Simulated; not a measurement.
Series CdX2: PBE0-D4/def2-TZVP single points on relaxed structures, gas phase. Core potentials for Cd, I, no spin–orbit coupling. Binding counts from free atoms in the multiplicity of their measured ground term, without zero-point energy. The structures are stationary points that may keep the symmetry of their start. Remarks come from the PBE and PBE0 runs and from stability tests at other levels; not every state was tested. HOMO above LUMO (over both spins in singlets and doublets, within one spin in higher multiplets; at PBE or PBE0), or a gap under 0.15 eV within one spin, warns that the state may not be the lowest or that an electron is smeared out.

| species | atoms | state | geometry | HOMO (eV) | LUMO (eV) | gap (eV) | vertical IE (eV) | vertical triplet (eV) | binding per atom (eV) | point group (within 0.1 Å) | remarks |
| --- | --- | --- | --- | --- | --- | --- | --- | --- | --- | --- | --- |
| CdI2 | 3 | singlet | PBE0-D4/def2-TZVP | -7.72 | -2.37 | 5.34 | 9.50 | 3.92 | 1.48 | D∞h | gap within one spin near zero at PBE or PBE0 (+1 doublet), gap within one spin near zero at PBE or PBE0 (triplet) |
| CdF2 | 3 | singlet | PBE0-D4/def2-TZVP | -10.07 | -2.40 | 7.66 | 12.60 | 5.56 | 2.20 | D∞h | – |
| CdH2 | 3 | singlet | PBE-D4/def2-TZVP | -7.79 | -0.70 | 7.08 | 10.23 | 5.47 | 1.30 | D∞h | – |
| CdCl2 | 3 | singlet | PBE0-D4/def2-TZVP | -8.90 | -2.19 | 6.71 | 11.03 | 5.04 | 1.95 | D∞h | gap within one spin near zero at PBE or PBE0 (+1 doublet), gap within one spin near zero at PBE or PBE0 (triplet) |
| Cd(OH)2 (CdO2H2) | 5 | singlet | PBE0-D4/def2-TZVP | -8.12 | -1.43 | 6.69 | 10.35 | 4.69 | 2.75 | C2 | gap within one spin near zero at PBE or PBE0 (+1 doublet), gap within one spin near zero at PBE or PBE0 (triplet) |
| Cd(CN)2 (CdC2N2) | 5 | singlet | r2SCAN-D4/def2-SVP | -9.98 | -2.27 | 7.72 | 12.02 | 5.64 | 4.46 | D∞h | – |
| Cd(NH2)2 (CdN2H4) | 7 | singlet | r2SCAN-D4/def2-TZVP | -6.69 | -0.62 | 6.07 | 8.68 | 4.53 | 2.77 | – | gap within one spin near zero at PBE or PBE0 (triplet), HOMO above LUMO (triplet) |
| CdMe2 (C2H6Cd) | 9 | singlet | PBE0-D4/def2-TZVP | -6.84 | 0.00 | 6.84 | 8.84 | 5.08 | 3.33 | D3 | – |
| Cd(vinyl)2 (C4H6Cd) | 11 | singlet | PBE0-D4/def2-SVP | -7.13 | -0.72 | 6.41 | 8.92 | 4.05 | 3.89 | C2 | – |
| Cd(OMe)2 (C2H6CdO2) | 11 | singlet | B3LYP-D4/def2-SVP | -7.05 | -1.52 | 5.53 | 8.90 | 3.67 | 3.48 | C2h | – |

The gap (eV) runs from 5.34 (CdI2) to 7.72 (Cd(CN)2). The vertical IE (eV) runs from 8.68 (Cd(NH2)2) to 12.60 (CdF2). The vertical triplet (eV) runs from 3.67 (Cd(OMe)2) to 5.64 (Cd(CN)2).

Wall time of the runs, where recorded: PBE0-D4/def2-TZVP relaxation (5 runs, 3 to 9 atoms), 3 to 11 s each; PBE-D4/def2-TZVP relaxation (3 atoms), 4.6 s; r2SCAN-D4/def2-SVP relaxation (5 atoms), 4.9 s; B3LYP-D4/def2-SVP relaxation (11 atoms), 6 s; PBE0-D4/def2-TZVP single point (30 runs, 3 to 11 atoms), 0.8 to 38 s each; r2SCAN-D4/def2-TZVP relaxation (7 atoms), 11 s; PBE0-D4/def2-SVP relaxation (11 atoms), 36 s. They ran on 4 threads of various Arm Neoverse and Intel Xeon processors. Launch command: `dft run in.yaml --threads 4 --pin off --events-out ev --progress --plain --max-ram 3916MiB`. The times give a sense of scale, and aren't a controlled comparison. The hosts were shared, and the program was a development build.
